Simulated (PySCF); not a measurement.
## Gas-phase XPS of MgMe(SMe), computed

Compound: MgMe(SMe), C₂H₆MgS.
Cartesian coordinates in Å at the PBE0-D3(BJ)/def2-SVP level; atoms count from 1:
```
atom  x, y, z in Å
Mg1    0.3226   -0.8091    0.2275
C2     0.5163   -1.2767    2.2524
H3    -0.4614   -1.3053    2.7628
H4     1.1422   -0.5416    2.7862
H5     0.9854   -2.2655    2.3934
S6     0.1161   -0.3414   -2.0342
C7    -0.5487    1.3660   -2.0695
H8    -1.4617    1.4781   -1.4672
H9    -0.8073    1.5924   -3.1133
H10    0.1966    2.1031   -1.7380
```

Computed with delta-SCF UKS SCAN, pcX-2 on the ionised atom, pcseg-1 elsewhere, spin-free X2C (PySCF). Vertical ΔSCF values, vacuum level as zero.

Question: Give the core binding energies atom by atom.

Answer: 
```csv
atom(s),environment,level,binding energy (eV),above the level's lowest (eV),count
C2,carbon bonded to Mg and 3 H,C 1s,289.17,0.00,1
C7,carbon bonded to S and 3 H,C 1s,291.11,+1.94,1
Mg1,magnesium bonded to C and S,Mg 1s,1310.89,0.00,1
S6,sulfur bonded to C and Mg,S 1s,2475.50,0.00,1
```

The listed C 1s values span 1.94 eV, from C2 (bonded to 3 H and Mg) to C7 (bonded to S and 3 H).

Question: Which photon wavelength matches the Mg 1s of Mg1 threshold?

Answer: λ = hc/E = 12398.42 eV Å / 1310.89 eV = 9.458 Å.

Question: Which effective nuclear charge Zeff reproduces each element's mean 1s value in the hydrogen-like formula E = 13.606 eV × Zeff²?

Answer: C (Z = 6): mean 290.1 eV, Zeff = 4.62, Z − Zeff = 1.38; Mg (Z = 12): mean 1310.9 eV, Zeff = 9.82, Z − Zeff = 2.18; S (Z = 16): mean 2475.5 eV, Zeff = 13.49, Z − Zeff = 2.51. Means run over the listed sites, weighted by atom count.

Not every level is listed. Isolated species at its PBE0-D3(BJ)/def2-SVP geometry, gas phase.

Time and hardware: the PySCF run behind this (10 atoms in its input) took 33 s of wall time on one thread (processor not recorded).
